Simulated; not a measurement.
Consider the ligand exchange at the Si–C bond: `O[Si](F)(Cl)CS` + NH₃ → `N[Si](O)(F)Cl` + CH₃SH.

Calculated with an electronic-structure code (gas phase, PBE0-D4/def2-TZVP geometries, no zero-point term in ΔE). CCSD(T)/CBS adds triple-zeta CCSD(T) − MP2 to the extrapolated MP2 energy (def2 sets, frozen cores). This one scheme is used for every species. DFT in def2-TZVPP. B3LYP here is the variant with VWN-RPA as its local correlation; programs differ in this. Each species was taken in one conformer, which may not be the lowest.

Q: Is it downhill or uphill in electronic energy at CCSD(T)/CBS, and by how much? (An estimate is asked.)

A: the program gave: Downhill: ΔE = -0.65 eV.

Q: What do these levels give: PBE0-D4, ωB97M-V, PBE, B3LYP, HF/def2-QZVPP, MP2/CBS(def2)? (Estimate.)

A: the program gave: PBE0-D4 -0.62, ωB97M-V -0.65, PBE -0.62, B3LYP -0.74, HF/def2-QZVPP -0.89, MP2/CBS(def2) -0.65 eV.

Largest T1 diagnostic among the species: 0.011.

In def2-TZVPP, CCSD(T) changes the Hartree–Fock value by +0.22 eV (the triples alone add +0.04 eV) and MP2 changes it by +0.22 eV. From PBE to PBE0 (25 % exact exchange), in def2-TZVPP and without D4, ΔE moves by −0.05 eV. The D4 term adds +0.08 eV with B3LYP and +0.05 eV with PBE0; it sums over pairs of atoms, weighted by their polarisabilities, and B3LYP, whose exchange is more repulsive, gets the larger term.

Wall times of runs on species here (4 to 10 atoms): B97M-V/def2-TZVPP single point (3 runs), 0.9 to 7 s each; CCSD(T)/def2-TZVPP single point (4 runs), 1.4 s to 3.6 min each. They ran on 2 to 4 threads of various AMD EPYC and Intel Xeon processors. The hosts were shared, so the times are rough. The program was a development build.
